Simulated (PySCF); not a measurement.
NMR data sheet: C$_{5}$H$_{12}$FOPSi

```
Formula                               : C5H12FOPSi
SMILES                                : C[P@]1(=O)CC[Si@@H](F)CC1
InChI                                 : InChI=1S/C5H12FOPSi/c1-8(7)2-4-9(6)5-3-8/h9H,2-5H2,1H3/t8-,9+
Point group of the computed structure : Cs
Carbon signals                        : 3
Proton signals                        : 6
```

Numbering as in the mapped SMILES `[CH3:1][P@:2]1(=[O:3])[CH2:4][CH2:5][Si@@H:6]([F:7])[CH2:8][CH2:9]1`. Each H is labelled by its parent atom. Ha(C4), Ha(C5), Ha(C8), Ha(C9) are cis to F7 on the ring; Hb(C4), Hb(C5), Hb(C8), Hb(C9) are trans to F7 on the ring.

Theoretical values (PySCF): GFN2-xTB geometry, PBE0/pcSseg-1 with gauge-including orbitals. Non-relativistic, single conformer, fast rotation and ring inversion assumed for equivalent nuclei, no solvent.

Referencing at the same level of theory: ¹H, ¹³C, ²⁹Si against TMS; ¹⁹F vs CFCl3; ³¹P vs H3PO4; H2O for ¹⁷O.

```tsv
carbon	δC, type	δH (multiplicity)	HMBC from (2–3 bonds)	span of the C tensor (ppm)
C1	19.9, CH3	1.17 (m)	Ha(C4)/Ha(C9), Hb(C4)/Hb(C9)	40
C4/C9	28.2, CH2	Hb(C4) 1.15 (m); Ha(C4) 1.98 (m)	H(Si6), Ha(C5)/Ha(C8), Ha(C4)/Ha(C9), Hb(C5)/Hb(C8), H(C1), Hb(C4)/Hb(C9)	32
C5/C8	9.0, CH2	Ha(C5) 2.01 (m); Hb(C5) 1.27 (m)	H(Si6), Ha(C5)/Ha(C8), Ha(C4)/Ha(C9), Hb(C5)/Hb(C8), Hb(C4)/Hb(C9)	17
```

Other nuclei:
```json
{"atoms": "H(Si6)", "nucleus": "¹H", "environment": "hydrogen on a silicon bonded to 2 C, F, in a 6-membered ring", "δ (ppm)": "5.16", "σ (ppm)": "26.56"}
{"atoms": "F7", "nucleus": "¹⁹F", "environment": "fluorine bonded to Si", "δ (ppm)": "-202.5", "σ (ppm)": "373.5"}
{"atoms": "P2", "nucleus": "³¹P", "environment": "phosphorus bonded to 3 C, O, in a 6-membered ring", "δ (ppm)": "6.1", "σ (ppm)": "312.2"}
{"atoms": "Si6", "nucleus": "²⁹Si", "environment": "silicon bonded to 2 C, F, H, in a 6-membered ring", "δ (ppm)": "15.0", "σ (ppm)": "334.1"}
{"atoms": "O3", "nucleus": "¹⁷O", "environment": "P=O oxygen", "δ (ppm)": "90.0", "σ (ppm)": "246.1"}
```

1. δC 28.2: sp3 CH2 bonded to P.
2. δC 19.9: methyl carbon bonded to P.
3. δC 9.0: sp3 CH2 bonded to Si; an electropositive neighbour leaves it electron-rich and shielded.
4. δH 5.16: hydrogen on a silicon bonded to 2 C, F, in a 6-membered ring.
5. δH 2.01, 1.27: hydrogen on an sp3 CH2 bonded to Si.

Splittings by ¹⁹F and ³¹P in the carbon and heteronuclear signals aren't shown, as no couplings were computed. Shifts are as computed. Against solution values, carbons near 30 ppm lie about +3 ppm off and those near 130 ppm about +5 ppm. Of 1211 compounds with measured shifts, 218 miss one by over three times the rms of a fit or turn the order of signals round; such compounds aren't used in these exercises. Unscaled 19F shifts against computed CFCl3 carry errors that often reach 10 to 50 ppm. Experimental scales use liquid or dissolved standards, which lie at an offset from isolated H2O (liquid H2O: subtract about 36 ppm) and H3PO4. Multiplicities follow the n + 1 count of equivalent neighbours, as no J values were calculated; m marks all less simple cases, F and P coupling included.

Run time: the PBE0/pcSseg-1 NMR shielding run behind this (21 atoms in its input) took 2.3 min on one thread (processor not recorded).
